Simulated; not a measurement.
Species: Pa XIV. Configuration: [Xe] 4f14 5d10.

Calculated with a radial shooting solver on a logarithmic mesh with Libxc functionals: Dirac Kohn-Sham, LB94 model potential, spin-unpolarised, spherical densities, finite nucleus; Fermi nuclear charge, rms radius 5.6995 fm.

Energy parts (eV):
| part | energy |
|---|---|
| kinetic | 903836.65 |
| electron-nucleus | -1893937.09 |
| Hartree | 261361.34 |
(The LB94 potential has no energy functional, so no total or exchange-correlation energy is given.)

Orbitals (lengths in bohr, moments of r in powers of bohr; <r^-3> diverges for s and p1/2):
1s1/2: occ. 2; eigenvalue (eV) -113189.2
2s1/2: occ. 2; eigenvalue (eV) -21248.45
2p1/2: occ. 2; eigenvalue (eV) -20525.54
2p3/2: occ. 4; eigenvalue (eV) -16873.88; <r^-3> 34150
3s1/2: occ. 2; eigenvalue (eV) -5510.724
3p1/2: occ. 2; eigenvalue (eV) -5173.891
3p3/2: occ. 4; eigenvalue (eV) -4335.691; <r^-3> 8425
3d3/2: occ. 4; eigenvalue (eV) -3787.626; <r^-3> 1500
3d5/2: occ. 6; eigenvalue (eV) -3616.315; <r^-3> 1160
4s1/2: occ. 2; eigenvalue (eV) -1551.823
4p1/2: occ. 2; eigenvalue (eV) -1399.518
4p3/2: occ. 4; eigenvalue (eV) -1183.235; <r^-3> 2191
4d3/2: occ. 4; eigenvalue (eV) -936.0602; <r^-3> 366.8
4d5/2: occ. 6; eigenvalue (eV) -895.9972; <r^-3> 276.1
4f5/2: occ. 6; eigenvalue (eV) -571.9384; <r^-3> 68.19
4f7/2: occ. 8; eigenvalue (eV) -561.4920; <r^-3> 63.90
5s1/2: occ. 2; eigenvalue (eV) -502.0816
5p1/2: occ. 2; eigenvalue (eV) -442.7074
5p3/2: occ. 4; eigenvalue (eV) -390.0671; <r^-3> 530.3
5d3/2: occ. 4; eigenvalue (eV) -301.3899; <r^-3> 75.32
5d5/2: occ. 6; eigenvalue (eV) -293.2807; <r^-3> 56.19

The highest occupied level is 5d5/2 at -293.28 eV. The electron density at the nucleus is 5.726e+06 e/bohr^3.

The run behind this took 0.16 s of wall time on one thread (processor not recorded).
